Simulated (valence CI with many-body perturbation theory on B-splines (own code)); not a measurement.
Level structure of Ds LXXXIX

Method: relativistic CI+MBPT: four valence electrons over a frozen Dirac-Fock core [Ar], radial functions for each j: 7 s, 7 p, 8 d, 6 f, 4 g, 1 h, with the one-electron correlation potential Σ1, the two-electron term Σ2, the three-electron term Σ3, Breit, model QED; selected CI, second order for the rest, scaled by the run's own slope (own B-spline code, finite nucleus).

No measured spectrum was set against this ion. As an estimate, large intervals hold to a few tenths of a per cent, small ones and those within an open d or f shell to about a per cent. Excitations out of the core, of the other parity, are not computed and may begin above about 416 eV (a cautious bound); beyond it only levels of the ground parity were kept, without lifetimes. Only levels of the ground parity were solved; by the run's estimate the other parity begins above the list, which can be wrong where configurations are misplaced.

Levels 1 to 5 of 5, with energies above the lowest level, (3d3/2^4) J=0. "Leading %" is the weight of the configuration and term that name the level; weights of strongly mixed levels are sums over their largest components and can fall short. In the jj column 3d3/2^4 stands for four electrons in 3d with j = 3/2.

| No. | Configuration | Term | J | E (eV) | Leading % | g | Second component | Leading jj |
| --- | --- | --- | --- | --- | --- | --- | --- | --- |
| 1 | 3d⁴ | ³P | 0 | 0.00 | 62 |  | 21 % 3d⁴ ⁵D | 3d3/2^4 (100 %) |
| 2 | 3d⁴ | ⁵D | 1 | 449.66 | 50 | 1.474 | 50 % 3d⁴ ³P | 3d3/2^3 3d5/2 (100 %) |
| 3 | 3d⁴ | ¹G | 4 | 464.89 | 28 | 1.025 | 27 % 3d⁴ ³F | 3d3/2^3 3d5/2 (100 %) |
| 4 | 3d⁴ | ¹D | 2 | 475.68 | 23 | 1.141 | 21 % 3d⁴ ³D | 3d3/2^3 3d5/2 (100 %) |
| 5 | 3d⁴ | ³F | 3 | 480.11 | 33 | 1.061 | 20 % 3d⁴ ³G | 3d3/2^3 3d5/2 (100 %) |

The ionisation energy to 3d³ ²D3/2 of the next ion comes out as 13503 eV (NIST: 13500 ± 300 eV (theoretical)). All 5 levels together are meant to be complete up to 415.96 eV.

The calculation behind this needed 15 s of wall time on one thread of Intel Xeon at 2.3 GHz. The host was shared with other jobs.
